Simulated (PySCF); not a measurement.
Al2(mu-Br)2(H)4 (Al2Br2H4), SMILES [AlH2][Br].[AlH2][Br] (of the two monomers; the molecule is their bridged dimer), neutral, multiplicity 1.

Geometry: PBE0-D3(BJ)/def2-SVP. The isomer is the one that the SMILES or the coordinates give; other isomers of the formula were not compared.

Calculation: ωB97X/def2-TZVP in PySCF.

Symmetry labels are those of the subgroup C2v that the program uses (full group C2v).

Task: List the valence orbital energies around the gap with their symmetry. (An estimate is asked for; the answer gives what the named calculation found.)

Result: 
```
orbital  symmetry  energy (eV)
-------  --------  -----------
HOMO−7         A2       -13.11
HOMO−6         A1       -12.87
HOMO−5         A1       -12.65
HOMO−4         B2       -11.98
HOMO−3         B2       -11.74
HOMO−2         B1       -11.54
HOMO−1         B1       -11.41
HOMO           A1       -10.61
LUMO           B2         0.88
LUMO+1         B1         1.56
LUMO+2         A1         1.95
LUMO+3         A2         2.42
```
